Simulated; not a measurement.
Coupled-cluster diagnostics for TcO3(CH3) (CH3O3Tc).

Geometry of the singlet (B3LYP-D4/def2-SVP):

Cartesian coordinates in Å:
```
Tc -0.301 0.569 -0.765
O -1.437 1.622 -0.120
O 1.080 1.346 -1.316
O -0.951 -0.496 -1.886
C 0.325 -0.613 0.824
H 0.745 0.045 1.599
H 1.088 -1.313 0.454
H -0.548 -1.160 1.211
```

In the def2 sets Tc takes a core potential; there is no spin–orbit coupling. Correlated methods freeze 4 core orbitals; core or outer-core shells of Tc are correlated, in sets that lack core-valence functions.

Q: Estimate the CCSD(T) correlation energy, the shares of MP2 and (T), T1 and the reference's ⟨S²⟩ for: charge 0, singlet, own geometry in def2-TZVP; and the rough time on 4 threads of Arm Neoverse V2 on a shared host.

A: 
```tsv
state	basis	correlation (eV)	MP2 share (%)	(T) share (%)	T1	⟨S²⟩ (pure)	wall time	remarks
charge 0, singlet, own geometry	def2-TZVP	-41.944	103.1	6.7	0.024	0.00 (0.00)	96 s	restricted SCF unstable
```
Customary marks for T1 are 0.02 (closed shells), 0.045 (open shells) and about 0.05 (3d metals). T1 exceeds 0.02 in 1 of 1 rows and 0.045 in 0; the higher it lies, the less the single-reference result can be trusted.
